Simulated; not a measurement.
The cluster GaC6⁺. The state is a singlet with charge 1. Geometry r2SCAN-D4/def2-SVP.

```tsv
atom	x (Å)	y (Å)	z (Å)
Ga1	-0.202	-1.342	0.868
C2	-0.988	-0.174	-1.106
C3	1.105	-0.234	1.597
C4	0.621	1.356	-0.348
C5	-1.335	-1.293	-0.609
C6	1.070	0.719	0.754
C7	-0.271	0.969	-1.154
```

HSE06 is defined as in plane-wave codes, on full-range PBE exchange. The restricted singlet is unstable towards broken spin symmetry at other levels; at PBE-D4/def2-TZVP, r2SCAN-D4/def2-TZVP, PBE0-D4/def2-TZVP, HSE06-D4/def2-TZVP this wasn't settled. Another isomer (singlet) lies 0.07 eV lower at PBE0-D4/def2-TZVP; other spin states weren't run for this one.

(1) Estimate the orbital energies around the gap (eV) with PBE-D4/def2-TZVP, r2SCAN-D4/def2-TZVP, PBE0-D4/def2-TZVP, HSE06-D4/def2-TZVP.

Results:

(1) 
```json
{"orbital": "HOMO−5", "PBE-D4/def2-TZVP": "-15.67", "r2SCAN-D4/def2-TZVP": "-16.07", "PBE0-D4/def2-TZVP": "-17.04", "HSE06-D4/def2-TZVP": "-16.64"}
{"orbital": "HOMO−4", "PBE-D4/def2-TZVP": "-15.46", "r2SCAN-D4/def2-TZVP": "-15.79", "PBE0-D4/def2-TZVP": "-16.85", "HSE06-D4/def2-TZVP": "-16.43"}
{"orbital": "HOMO−3", "PBE-D4/def2-TZVP": "-13.97", "r2SCAN-D4/def2-TZVP": "-14.22", "PBE0-D4/def2-TZVP": "-15.13", "HSE06-D4/def2-TZVP": "-14.72"}
{"orbital": "HOMO−2", "PBE-D4/def2-TZVP": "-13.48", "r2SCAN-D4/def2-TZVP": "-13.73", "PBE0-D4/def2-TZVP": "-14.62", "HSE06-D4/def2-TZVP": "-14.22"}
{"orbital": "HOMO−1", "PBE-D4/def2-TZVP": "-12.45", "r2SCAN-D4/def2-TZVP": "-12.63", "PBE0-D4/def2-TZVP": "-13.40", "HSE06-D4/def2-TZVP": "-13.02"}
{"orbital": "HOMO", "PBE-D4/def2-TZVP": "-12.43", "r2SCAN-D4/def2-TZVP": "-12.59", "PBE0-D4/def2-TZVP": "-13.35", "HSE06-D4/def2-TZVP": "-12.96"}
{"orbital": "LUMO", "PBE-D4/def2-TZVP": "-10.06", "r2SCAN-D4/def2-TZVP": "-9.91", "PBE0-D4/def2-TZVP": "-9.22", "HSE06-D4/def2-TZVP": "-9.59"}
{"orbital": "LUMO+1", "PBE-D4/def2-TZVP": "-9.74", "r2SCAN-D4/def2-TZVP": "-9.69", "PBE0-D4/def2-TZVP": "-8.87", "HSE06-D4/def2-TZVP": "-9.25"}
{"orbital": "LUMO+2", "PBE-D4/def2-TZVP": "-8.64", "r2SCAN-D4/def2-TZVP": "-8.52", "PBE0-D4/def2-TZVP": "-7.76", "HSE06-D4/def2-TZVP": "-8.13"}
{"orbital": "LUMO+3", "PBE-D4/def2-TZVP": "-7.82", "r2SCAN-D4/def2-TZVP": "-7.61", "PBE0-D4/def2-TZVP": "-7.00", "HSE06-D4/def2-TZVP": "-7.37"}
{"orbital": "LUMO+4", "PBE-D4/def2-TZVP": "-7.69", "r2SCAN-D4/def2-TZVP": "-7.49", "PBE0-D4/def2-TZVP": "-6.52", "HSE06-D4/def2-TZVP": "-6.91"}
{"orbital": "LUMO+5", "PBE-D4/def2-TZVP": "-6.44", "r2SCAN-D4/def2-TZVP": "-6.05", "PBE0-D4/def2-TZVP": "-5.37", "HSE06-D4/def2-TZVP": "-5.75"}
```

Run times: 4 timed runs behind this (inputs of 7 atoms) took 4.5 to 9 s of wall time each, on 4 threads of Arm Neoverse N1. For example: PBE-D4/def2-TZVP single point, 4.5 s; r2SCAN-D4/def2-TZVP single point, 8 s; PBE0-D4/def2-TZVP single point, 9 s. Launch command: `dft run in.yaml --threads 4 --pin off --events-out ev --progress --plain --max-ram 4787MiB`. The times give a sense of scale, and aren't a controlled comparison. The hosts were shared with other jobs. The program was a development build.
